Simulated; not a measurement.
Ionisation ladder of palladium, from Pd to Pd21+. Each ion is in the ground configuration listed by NIST, and IE = E(next ion) - E(this ion). Calculated with a radial shooting solver on a logarithmic mesh with Libxc functionals: scalar-relativistic Kohn-Sham, PBE, spin-unpolarised, spherical densities, point nucleus.

species      configuration  E (hartree)  IE, Delta-SCF (eV)  -e(HOMO) (eV)  HOMO  IE, NIST (eV)       kind  error (eV)
Pd               [Kr] 4d10  -5045.89144               9.115          4.048    4d          8.337       exp.      +0.778
Pd+               [Kr] 4d9  -5045.55646              20.818         14.614    4d           19.4  semi-emp.      +1.388
Pd2+              [Kr] 4d8  -5044.79139              34.360         27.326    4d         32.930  semi-emp.      +1.430
Pd3+              [Kr] 4d7  -5043.52870              49.346         41.639    4d             46     theory      +3.346
Pd4+              [Kr] 4d6  -5041.71528              65.547         57.265    4d             61     theory      +4.547
Pd5+              [Kr] 4d5  -5039.30646              82.815         74.024    4d             84     theory      -1.285
Pd6+              [Kr] 4d4  -5036.26306              101.04         91.790    4d            101     theory        0.0
Pd7+              [Kr] 4d3  -5032.54977              120.16         110.47    4d            120     theory        +0.2
Pd8+              [Kr] 4d2  -5028.13415              140.09         130.01    4d            141     theory        -0.9
Pd9+              [Kr] 4d1  -5022.98599              160.79         150.34    4d            160     theory        +0.9
Pd10+                 [Kr]  -5017.07693              240.59         228.79    4p          238.6  semi-emp.        +2.0
Pd11+    [Ar] 3d10 4s2 4p5  -5008.23560              264.64         252.61    4p            260     theory        +4.6
Pd12+    [Ar] 3d10 4s2 4p4  -4998.51012              289.16         276.91    4p            286     theory        +3.2
Pd13+    [Ar] 3d10 4s2 4p3  -4987.88358              314.10         301.65    4p            311     theory        +3.1
Pd14+    [Ar] 3d10 4s2 4p2  -4976.34072              339.40         326.78    4p            342     theory        -2.6
Pd15+    [Ar] 3d10 4s2 4p1  -4963.86815              365.01         352.24    4p          369.1  semi-emp.        -4.1
Pd16+        [Ar] 3d10 4s2  -4950.45445              432.41         418.96    4s            427     theory        +5.4
Pd17+        [Ar] 3d10 4s1  -4934.56369              459.85         446.12    4s          457.5  semi-emp.        +2.4
Pd18+            [Ar] 3d10  -4917.66450              813.28         782.65    3d            810     theory        +3.3
Pd19+             [Ar] 3d9  -4887.77699              876.04         844.61    3d            869     theory        +7.0
Pd20+             [Ar] 3d8  -4855.58302              940.42         908.20    3d            933     theory        +7.4
Pd21+             [Ar] 3d7  -4821.02334              1006.4         973.38    3d           1000     theory        +6.4

Reference values: NIST Atomic Spectra Database (exp. = measured, semi-emp. = semi-empirical, theory = theoretical value adopted there). Errors are taken from the NIST values before rounding. The ionisation energy per charge of the ion left behind rises most, in proportion, at Pd18+ ([Ar] 3d10), from 25.547 to 42.804 eV. Against the entries that are not theoretical the mean signed error is +3.5 % and the largest +9.3 %. Spin polarisation and multiplet splitting are left out, so open shells lie too high by an amount that depends on their filling.

Beside tabulated values, note that spin-unpolarised runs miss the spin-polarisation part of the exchange energy of open shells.

Run times: 23 timed runs behind this took 0.07 to 0.11 s of wall time each (median 0.09 s), on one thread (processor not recorded).
